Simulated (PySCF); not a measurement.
One of the candidates below gave these computed data.

All candidates are C4H8NPSi.

* NMR, other nuclei: isotropic shieldings of nuclei other than C and H, by class: -141 (1 N), 400 (1 Si), 592 (1 P) ppm [GIAO PBE0/pcSseg-1]
* Rotational structure: rotational constants A, B, C: 3.186, 0.732, 0.668 GHz [GFN2-xTB]
* 13C NMR: chemical shifts (computed TMS as zero) by class: 159.7 (1 C), 103.5 (1 C), 83.2 (1 C), 5.3 (1 C) ppm [GIAO PBE0/pcSseg-1]
* UV, strongest line: among the 8 lowest singlet transitions: S3 at 5.15 eV (241 nm, f = 0.420) [TDDFT CAM-B3LYP/def2-SVPD]
* Polarisability: 113.6 au [CAM-B3LYP/def2-SVPD]
* Triplet: lowest triplet excitation (Tamm–Dancoff): 3.21 eV [TDA CAM-B3LYP/def2-SVPD]
* 1H NMR: chemical shifts (computed TMS as zero) by class: 8.29 (1 H), 5.43 (2 H), 2.25 (3 H), 1.27 (2 H) ppm [GIAO PBE0/pcSseg-1]
* UV, first state: lowest singlet excitation: 3.75 eV (331 nm, f = 0.001) [TDDFT CAM-B3LYP/def2-SVPD]

The electronic properties come from PySCF, for the isolated species, density fitting. Levels stand in brackets. Geometry: GFN2-xTB, one conformer, isolated molecule. GFN2-xTB frequencies show an imaginary mode (23i cm⁻¹), so this geometry is no minimum at that level. Each NMR value is the plain mean over a class of atoms that symmetry, rotation or inversion makes alike.

**Question.** Which candidate is it?
A. `Cn1ccpc1[SiH3]`
B. `CC#C/C=N\[SiH2]P`
C. `N#C[C@H]1C[Si@H](P)C1`

**Answer.** B. It is `CC#C/C=N\[SiH2]P`. Numbering: `[CH3:1][C:2]#[C:3]/[CH:4]=[N:5]\[SiH2:6][PH2:7]`. 4 carbons fall into 4 classes; from least to most shielded: C=N carbon [C4] (159.7 ppm), alkyne carbon [C2] (103.5 ppm), alkyne carbon [C3] (83.2 ppm), propargylic carbon [C1] (5.3 ppm). Hydrogen classes from least to most shielded: 1 H on a C=N carbon, C4 (8.29 ppm), 2 H on an SiH2 silicon, Si6 (5.43 ppm), 3 H on a propargylic carbon, C1 (2.25 ppm), 2 H on a three-coordinate phosphorus, P7 (1.27 ppm, a mean of values up to 0.7 ppm apart in this geometry). The other shieldings belong to: -141 ppm, C=N nitrogen [N5]; 400 ppm, SiH2 silicon [Si6]; 592 ppm, three-coordinate phosphorus [P7]. S1 is mainly HOMO−1→LUMO (weight 0.96); the largest Löwdin shares of the orbital it empties are 0.60 on the C=N nitrogen, 0.12 on the C=N carbon, 0.11 on the SiH2 silicon and 0.06 on an Si–H hydrogen, of the orbital it fills 0.27 on the C=N carbon, 0.26 on the C=N nitrogen, 0.14 on an alkyne carbon and 0.12 on an alkyne carbon. The optimised geometry has point group C1 and is an asymmetric top.

The others, at the same levels:
- `N#C[C@H]1C[Si@H](P)C1` fails: it has 3 carbon classes against 4; its computed 13C shifts are 129.6 (1 C), 21.2 (1 C), 19.3 (2 C) ppm, 1H shifts are 5.91 (1 H), 3.29 (1 H), 1.87 (2 H), 1.75 (2 H), 1.28 (2 H) ppm and lowest singlet excitation is 6.36 eV (195 nm, f = 0.001) (against 3.75 eV).
- `Cn1ccpc1[SiH3]` fails: its computed 13C shifts are 160.7 (1 C), 141.4 (1 C), 138.6 (1 C), 39.7 (1 C) ppm, 1H shifts are 7.70 (1 H), 7.42 (1 H), 4.72 (3 H), 4.06 (3 H) ppm and lowest singlet excitation is 5.25 eV (236 nm, f = 0.192) (against 3.75 eV).

Each candidate is one conformer, not necessarily the lowest. Dipoles, sizes and rotational constants follow the conformer. The torsions of the flexible species, by atom-mapped SMILES:
- `[CH3:1][C:2]#[C:3]/[CH:4]=[N:5]\[SiH2:6][PH2:7]`: C4–N5–Si6–P7 105°, H–P7–Si6–N5 54°, H–P7–Si6–N5 -38°
- `[N:1]#[C:2][C@H:3]1[CH2:4][Si@H:5]([PH2:6])[CH2:7]1`: H–P6–Si5–C4 -177°, H–P6–Si5–C4 90°

Wall time of the runs with 15 atoms in the input: PBE0/pcSseg-1 NMR shielding (3 runs), 21 to 54 s each; TDDFT CAM-B3LYP/def2-SVPD (3 runs), 50 to 83 s each. They ran on one thread of Arm Neoverse N1 or Arm Neoverse V1 (where recorded). The times give a sense of scale, and aren't a controlled comparison. Some hosts were shared with other jobs.
